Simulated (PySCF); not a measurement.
## A survey of 31P NMR shifts

[PySCF 2.14: geometry from GFN2-xTB; shieldings: GIAO PBE0/pcSseg-1; in vacuum; one computed conformer; equivalent nuclei averaged; relativity neglected]

Shieldings were converted by a linear fit to measured shifts: 31P (scatter 18.1 ppm rms vs H3PO4, solution or neat liquid). Occasional misses reach two or three times the rms, and more in compound classes unlike the fitted ones.

**Question.** Give the 31P shifts of `O=Cc1oc2ccccc2p1`.

**Answer.** 
```
        compound                                     environment  δ (ppm)
O=Cc1oc2ccccc2p1  phosphorus bonded to 2 C, in a 5-membered ring    157.3
```

**Question.** Match the shifts 202.7, 162.7, -59.4 ppm to `C#CP(C#CC)C(F)(F)F`, `N#Cc1pccn1C1CC1`, `FC(F)(F)c1cccpc1`.

**Answer.** 202.7: FC(F)(F)c1cccpc1 (phosphorus bonded to 2 C, in a 6-membered ring); 162.7: N#Cc1pccn1C1CC1 (phosphorus bonded to 2 C, in a 5-membered ring); -59.4: C#CP(C#CC)C(F)(F)F (phosphorus bonded to 3 C).

Timing: 4 timed runs behind this (PBE0/pcSseg-1 NMR shielding; inputs of 14 to 17 atoms) needed 39 s to 2.4 min of wall time each, on one thread of Arm Neoverse N1 or Arm Neoverse V1 (where recorded). Some hosts were shared with other jobs.
